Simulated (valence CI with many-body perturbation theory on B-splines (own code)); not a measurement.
Values are calculated unless marked as measured or tabulated.
**Ladder of approximations for Rf⁸⁸⁺**

Level of theory: valence CI with perturbative core correlation (CI+MBPT): six valence electrons over a frozen Dirac-Fock core [Ne], a basis of 9 s, 9 p, 8 d, 6 f, 3 g, 1 h functions for each j, with the one-electron correlation potential Σ1, the two-electron term Σ2, the three-electron term Σ3, Breit, model QED; selected CI, second order for the rest, scaled by the run's own slope (own B-spline code, finite nucleus).

No measured spectrum was set against this ion. As an estimate, large intervals hold to a few tenths of a per cent, small ones and those within an open d or f shell to about a per cent. Among the levels kept, up to 1400 cm⁻¹ of a level comes from second order outside the variational space, and about a tenth of that is noise between levels of different J, which matters for small intervals.

Each rung adds one term. CI alone is the Dirac-Coulomb CI over the frozen core; QED comes last and gives the full result, which names the levels. Energies are above (3s^2 3p1/2^2 3p3/2^2) J=2 on the same rung, in × 10³ cm⁻¹.

Levels are named by their leading jj configuration (3d3/2^4 stands for four electrons in 3d with j = 3/2), which in mixed levels can hold well under half, so a name can repeat and another be missing.

| Level | CI alone |
| --- | --- |
| (3s^2 3p1/2^2 3p3/2^2) J=0 | 236.94 |
| (3s^2 3p1/2^2 3p3/2 3d3/2) J=2 | 3010.0 |
| (3s^2 3p1/2^2 3p3/2 3d3/2) J=3 | 3132.7 |
| (3s^2 3p1/2^2 3p3/2 3d3/2) J=1 | 3123.4 |
| (3s^2 3p1/2^2 3p3/2 3d3/2) J=0 | 3111.9 |
| (3s^2 3p1/2^2 3d3/2^2) J=2 | 6150.3 |
| (3s^2 3p1/2^2 3p3/2 3d5/2) J=4 | 6212.1 |
| (3s^2 3p1/2^2 3p3/2 3d5/2) J=2 | 6322.6 |
| (3s^2 3p1/2^2 3d3/2^2) J=0 | 6453.4 |
| (3s^2 3p1/2^2 3p3/2 3d5/2) J=3 | 6541.4 |
| (3s^2 3p1/2^2 3p3/2 3d5/2) J=1 | 6674.2 |
| (3s^2 3p1/2^2 3d3/2 3d5/2) J=3 | 9425.6 |
| (3s^2 3p1/2^2 3d3/2 3d5/2) J=2 | 9556.1 |
| (3s^2 3p1/2^2 3d3/2 3d5/2) J=4 | 9623.8 |
| (3s^2 3p1/2^2 3d3/2 3d5/2) J=1 | 9613.0 |
| (3s^2 3p1/2^2 3d5/2^2) J=4 | 12806 |

Task: What do these energies become with core correlation, Breit and QED?

Result: (3s^2 3p1/2^2 3p3/2^2) J=0 250.59 (+13.65); (3s^2 3p1/2^2 3p3/2 3d3/2) J=2 2963.9 (-46.09); (3s^2 3p1/2^2 3p3/2 3d3/2) J=3 3073.7 (-58.99); (3s^2 3p1/2^2 3p3/2 3d3/2) J=1 3080.2 (-43.27); (3s^2 3p1/2^2 3p3/2 3d3/2) J=0 3085.1 (-26.88); (3s^2 3p1/2^2 3d3/2^2) J=2 6058.7 (-91.61); (3s^2 3p1/2^2 3p3/2 3d5/2) J=4 6103.7 (-108.46); (3s^2 3p1/2^2 3p3/2 3d5/2) J=2 6222.6 (-100.01); (3s^2 3p1/2^2 3d3/2^2) J=0 6388.5 (-64.89); (3s^2 3p1/2^2 3p3/2 3d5/2) J=3 6431.9 (-109.50); (3s^2 3p1/2^2 3p3/2 3d5/2) J=1 6584.6 (-89.60); (3s^2 3p1/2^2 3d3/2 3d5/2) J=3 9275.3 (-150.29); (3s^2 3p1/2^2 3d3/2 3d5/2) J=2 9409.9 (-146.17); (3s^2 3p1/2^2 3d3/2 3d5/2) J=4 9451.5 (-172.29); (3s^2 3p1/2^2 3d3/2 3d5/2) J=1 9489.4 (-123.64); (3s^2 3p1/2^2 3d5/2^2) J=4 12592 (-213.76).

Task: How does the ionisation energy move along the ladder, and which term matters most?

Result: CI alone 13412, + Σ1 13413, + Σ2 13413, + Σ3 13412, + Breit 13397, + QED 13393 eV. The largest step is Breit, -15 eV. NIST lists 13400 ± 300 eV (theoretical).

Time and hardware: the calculation behind this took 7.5 min of wall time on one thread of Intel Xeon at 2.3 GHz. The host was shared with other jobs.
